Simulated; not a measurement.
The numbers below are computed, except where a source is named.
Isoelectronic series with 47 electrons, each ion in its NIST ground configuration. Level of theory: scalar-relativistic Kohn-Sham, SCAN, spin-polarised, spherical densities, finite nucleus; open shells are filled with parallel spins first (spin-orbit coupling, left out, can overturn this in heavy ions); meta-GGA in the generalised Kohn-Sham scheme; Fermi nuclear charge, rms radius of each element as measured or else 0.836 A^(1/3) + 0.57 fm (a radial shooting solver on a logarithmic mesh with Libxc functionals). Total energies (hartree) and orbital eigenvalues (eV):

ion	configuration	E (hartree)	4d down	4d up
Ag	[Kr] 4d10 5s1	-5317.05346	-7.4712	-7.6951
Te5+	[Kr] 4d10 5s1	-6790.12289	-99.4600	-99.8474
Sm15+	[Kr] 4d10 4f1	-10359.6176	-426.3426	-427.9552
Ho20+	[Kr] 4d10 4f1	-12470.0535	-660.3593	-662.2613
Hf25+	[Kr] 4d10 4f1	-14808.0441	-939.0494	-941.2107
Ir30+	[Kr] 4d10 4f1	-17383.9623	-1262.127	-1264.534
Pb35+	[Kr] 4d10 4f1	-20210.0400	-1629.577	-1632.223
Fr40+	[Kr] 4d10 4f1	-23300.8275	-2041.533	-2044.415
U45+	[Kr] 4d10 4f1	-26674.2886	-2498.223	-2501.339
Bk50+	[Kr] 4d10 4f1	-30353.4308	-2999.939	-3003.287
No55+	[Kr] 4d10 4f1	-34363.7344	-3547.037	-3550.619

Run times: 11 timed runs behind this took 0.23 to 0.75 s of wall time each (median 0.24 s), on one thread (processor not recorded).
